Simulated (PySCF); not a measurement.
Q: What does the PBE0-D3(BJ)/def2-SVP structure of InChI=1S/C9H13F/c1-2-7-3-8-5-9(8,4-7)6-10/h2,7-8H,1,3-6H2/t7-,8-,9+/m1/s1 look like in three dimensions?

A: 
```xyz
23
C9H13F angstrom
C      3.5091    0.5562    0.1052
C      2.3632    0.4467   -0.5681
C      1.0551    0.0069    0.0037
C      0.4571   -1.2492   -0.6669
C     -1.0388   -1.1569   -0.4156
C     -1.8572   -0.3033   -1.3365
C     -1.3655    0.2697   -0.0388
C     -2.3425    0.5843    1.0458
F     -1.7452    0.4624    2.2813
C     -0.0641    1.0643   -0.0890
H      3.5672    0.3172    1.1722
H      4.4304    0.8880   -0.3808
H      2.3497    0.6973   -1.6382
H      1.1916   -0.2237    1.0736
H      0.6830   -1.2595   -1.7477
H      0.8916   -2.1677   -0.2467
H     -1.5409   -1.9827    0.0967
H     -1.3954    0.0599   -2.2601
H     -2.9239   -0.5296   -1.4278
H     -2.7223    1.6176    0.9542
H     -3.2023   -0.1065    1.0013
H      0.0167    1.6447   -1.0243
H      0.0037    1.7801    0.7428
```

Orientation and origin are arbitrary. Atoms count from 1 in this order. The 3-membered ring C5–C6–C7 has internal angles of 59.7° to 60.5°. Of the pairs four or more bonds apart, F9···H23 is among the closest relative to their van der Waals radii: 2.68 Å, 100 % of the sum of Bondi's values. The 10 C–C bonds span 1.334 Å (C1=C2, drawn double) to 1.544 Å (C3–C4, drawn single), a spread of 0.210 Å. The 5-membered ring C3–C4–C5–C7–C10 has internal angles of 104.5° to 108.1°; it is puckered, 0.14 Å rms from its mean plane, widest ring torsion 31°.

Bonds between heavy atoms (Å): C1=C2 1.334, C2–C3 1.494, C3–C4 1.544, C4–C5 1.520, C5–C6 1.499, C6–C7 1.501, C7–C8 1.493, C8–F9 1.378, C7–C10 1.526, C3–C10 1.542, C5–C7 1.511.

Computed, not measured: PBE0-D3(BJ)/def2-SVP geometry optimisation, gas phase (PySCF).

Point group: C1 (no symmetry element, even within 0.4 Å). No PBE0-D3(BJ)/def2-SVP frequencies stand behind this structure, so it isn't proved a minimum. The numbers are those of one conformer (C1–C2–C3–C4 -121°, C6–C7–C8–F9 151°, C2–C3–C4–C5 -155°, C3–C4–C5–C6 83°, C4–C5–C6–C7 -96°, C5–C6–C7–C8 -111°).

On Arm Neoverse V2, one thread, shared host, this took 2.0 min wall. That covers the optimisation of the geometry.
